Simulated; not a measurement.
Exchange energies: the exact (Fock) value of the Kohn-Sham orbitals and density-functional approximations, as 100 (|E| - |E exact|)/|E exact|, negative where the magnitude is too small. Species: Te+ [Kr] 4d10 5s2 5p3; Au+ [Xe] 4f14 5d10; Rf4+ [Rn] 5f14. All-electron calculation, non-relativistic Kohn-Sham, exchange-only PBE, spin-polarised, spherical densities, point nucleus. Program: a radial shooting solver on a logarithmic mesh with Libxc functionals. Every spin shell is full or empty, so the densities are truly spherical. Functionals are evaluated on that one density, not self-consistently.

exact (hartree): Te+ -168.543; Au+ -337.888; Rf4+ -527.065
LDA: Te+ -4.79; Au+ -3.79; Rf4+ -3.36
revPBE: Te+ -0.30; Au+ -0.23; Rf4+ -0.25
RPBE: Te+ -0.25; Au+ -0.19; Rf4+ -0.22
SOGGA: Te+ -2.26; Au+ -1.78; Rf4+ -1.60
G96: Te+ +0.34; Au+ +0.49; Rf4+ +0.49
APBE: Te+ +0.29; Au+ +0.28; Rf4+ +0.21
MS2: Te+ -0.60; Au+ -0.64; Rf4+ -0.67
MVS: Te+ +0.06; Au+ +0.10; Rf4+ +0.04

Time and hardware: 3 timed runs behind this took 0.32 to 0.47 s of wall time each, on one thread (processor not recorded).
